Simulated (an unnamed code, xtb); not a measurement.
# Relative energy of two structures of C2H8BGaS

Structure a is `B[CH2][Ga]([CH3])[SH]`, a singlet and structure b is a singlet given by its coordinates. Both are isolated molecules in the gas phase, relaxed with B3LYP/def2-SVP; the shapes shown needn't be the lowest conformers.

a (Å):

```xyz
13

C     1.1394   -0.7359   -0.7698
C    -1.6752    1.3830   -0.6032
B     0.6398   -2.1709   -0.6427
Ga   -0.2687    0.2994    0.2607
S    -0.1723    0.2900    2.4880
H     0.9697   -2.8655    0.2920
H    -0.1635   -2.6204   -1.4301
H     2.0724   -0.4866   -0.2407
H     1.0914   -0.2762   -1.7689
H    -2.3369    0.7263   -1.1916
H    -1.2239    2.1103   -1.2973
H    -2.2809    1.9256    0.1368
H     0.8582   -0.5834    2.5722
```

b (Å):

```
atom    x (Å)    y (Å)    z (Å)
   C  -1.6085  -0.4170   1.0189
   C   0.1005   1.0845  -1.5335
   B  -2.7472   0.2702   1.7032
  Ga  -1.6747   0.6471  -0.7804
   S  -1.7833  -1.8635  -0.1162
   H  -3.8976   0.0271   1.4176
   H  -2.4988   1.1405   2.5059
   H  -0.5809  -0.3932   1.3977
   H  -3.1340  -1.9547  -0.0777
   H  -3.0861   0.9811  -1.3636
   H   0.0921   0.9954  -2.6305
   H   0.8861   0.4302  -1.1273
   H   0.3564   2.1265  -1.2794
```

Close contacts (Å): C1–B3 1.50, C1–Ga4 2.09, C1–S5 1.85, C2–Ga4 1.98, Ga4–S5 2.60, C1–H8 1.10, C2–H11 1.10, C2–H12 1.10, C2–H13 1.10, B3–H6 1.21, B3–H7 1.21, Ga4–H10 1.56, S5–H9 1.35.

Runs give these differences E(b) − E(a): GFN2-xTB +28.9 kcal/mol; HF/STO-3G +19.4 kcal/mol (at GFN2-xTB geometries); r2SCAN-D4/def2-SVP +30.5 kcal/mol (at GFN2-xTB geometries).

Problem. Estimate E(b) − E(a) at the level CCSD(T)/def2-SVP + ΔMP2/def2-TZVPP.

Solution. Calculated at CCSD(T)/def2-SVP + ΔMP2/def2-TZVPP: E(b) − E(a) = +29.9 kcal/mol, so structure a lies lower.

How the difference moves with the method:

```
                             level        geometry  E(b) − E(a) (kcal/mol)  departure from the last row (kcal/mol)  job, with rough time for the two
                          GFN2-xTB        GFN2-xTB                     +28.9                                    −1.1                      optimisation
                         HF/STO-3G        GFN2-xTB                     +19.4                                   −10.6              single point, 0.95 s
                r2SCAN-D4/def2-SVP        GFN2-xTB                     +30.5                                    +0.5               single point, 4.6 s
                    B3LYP/def2-SVP  B3LYP/def2-SVP                     +31.9                                    +2.0             optimisation, 2.1 min
                       HF/def2-SVP  B3LYP/def2-SVP                     +38.6                                    +8.6           part of the CCSD(T) run
                      MP2/def2-SVP  B3LYP/def2-SVP                     +31.9                                    +1.9           part of the CCSD(T) run
                  CCSD(T)/def2-SVP  B3LYP/def2-SVP                     +31.1                                    +1.2                      single point
CCSD(T)/def2-SVP + ΔMP2/def2-TZVPP  B3LYP/def2-SVP                     +29.9                                                        single point, 48 s
```

None of the levels shown reverses the order. The largest departure from CCSD(T)/def2-SVP + ΔMP2/def2-TZVPP is that of HF/STO-3G, 10.6 kcal/mol. The last row adds to CCSD(T) the change of the MP2 difference between the two basis sets, here −1.2 kcal/mol.

With thermal terms from frequencies at re-optimised GFN2-xTB minima (ideal gas, soft modes damped towards free rotors, one conformer each, 298.15 K, 1 atm): on the last row, ΔE + ΔZPE = +28.1, ΔH = +27.6, ΔG = +29.1 kcal/mol.

The correlated steps freeze 17 core orbitals; the filled d shell of Ga is correlated, in a basis made for valence electrons. Run with the unnamed code, xtb 6.7.1; the last row on 2 threads of Intel(R) Xeon(R) 6975P-C (Granite Rapids) on a shared host.
